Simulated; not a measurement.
Values are calculated unless marked as measured or tabulated.
Neutral francium, [Rn] 7s1. Code: a radial shooting solver on a logarithmic mesh with Libxc functionals. Model: non-relativistic Kohn-Sham, PBE, spin-polarised, spherical densities, point nucleus. Every spin shell is full or empty, so the densities are truly spherical. Functionals are evaluated on that one density, not self-consistently. Rank these exchange functionals by their error against the exact value of the orbitals, and give that value: LDA, B88, PBE, revPBE, PW91, PW86, OPTX, WC, APBE, SCAN, r2SCAN, TASK, MVS.

Answer. Exact: -394.333 hartree. From best to worst, with 100 (|E| - |E exact|)/|E exact| (equal figures are ties): PW91 0.00, SCAN +0.01, B88 +0.02, MVS +0.03, APBE +0.19, r2SCAN -0.23, revPBE -0.30, PBE -0.38, PW86 -0.46, WC -0.64, TASK -1.79, OPTX +1.94, LDA -3.70.

Cost: the run behind this took 0.29 s on one thread (processor not recorded).
